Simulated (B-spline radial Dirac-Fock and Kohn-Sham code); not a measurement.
Method: Dirac-Fock densities. Computed with a radial B-spline solver.

**Question.** This computed X-ray form factor belongs to an atom or ion in its tabulated ground configuration. Which?

| sin θ/λ (Å⁻¹) | f₀ |
| --- | --- |
| 0.13 | 26.571 |
| 0.2 | 26.002 |
| 0.25 | 25.464 |
| 0.37 | 23.798 |
| 0.46 | 22.285 |
| 0.69 | 17.981 |
| 0.85 | 15.085 |
| 1.04 | 12.148 |
| 4.37 | 2.199 |

**Answer.** Mo¹⁵⁺, with 27 electrons in [Ar] 3d9. f₀ tends to the number of electrons as s goes to zero, which the first rows give only roughly, and the rate of fall reflects the nuclear charge, 42.

**Question.** This computed X-ray form factor belongs to an atom or ion in its tabulated ground configuration. Which?

```
sin θ/λ (Å⁻¹)      f₀
          0.1  26.532
         0.35  22.054
          0.4  20.832
          0.5  18.330
          0.9  10.428
          1.2   7.587
          1.8   5.406
            2   4.933
          2.5   3.829
```

**Answer.** Br⁸⁺, with 27 electrons in [Ar] 3d9. f₀ tends to the number of electrons as s goes to zero, which the first rows give only roughly, and the rate of fall reflects the nuclear charge, 35.

**Question.** This computed X-ray form factor belongs to an atom or ion in its tabulated ground configuration. Which?

```tsv
sin θ/λ (Å⁻¹)	f₀
0.05	20.994
0.15	20.943
0.35	20.694
0.4	20.601
0.6	20.119
0.7	19.814
1.1	18.246
1.2	17.785
1.4	16.809
```

**Answer.** Po⁶³⁺, with 21 electrons in [Ar] 3d3. f₀ tends to the number of electrons as s goes to zero, which the first rows give only roughly, and the rate of fall reflects the nuclear charge, 84.

**Question.** This computed X-ray form factor belongs to an atom or ion in its tabulated ground configuration. Which?

```
sin θ/λ (Å⁻¹)      f₀
          0.2  30.776
         0.25  30.651
          0.3  30.499
         0.45  29.895
            1  26.199
          1.1  25.371
          1.2  24.523
          1.6  21.100
          2.5  14.499
```

**Answer.** Th⁵⁹⁺, with 31 electrons in [Ar] 3d10 4s2 4p1. f₀ tends to the number of electrons as s goes to zero, which the first rows give only roughly, and the rate of fall reflects the nuclear charge, 90.

**Question.** This computed X-ray form factor belongs to an atom or ion in its tabulated ground configuration. Which?

```
sin θ/λ (Å⁻¹)      f₀
         0.07  49.480
          0.1  48.952
         0.12  48.506
          0.2  46.087
         0.85  22.631
         1.02  19.560
         1.22  17.090
         1.46  14.912
         2.51   7.812
```

**Answer.** Pm¹¹⁺, with 50 electrons in [Kr] 4d10 4f2 5s2. f₀ tends to the number of electrons as s goes to zero, which the first rows give only roughly, and the rate of fall reflects the nuclear charge, 61.
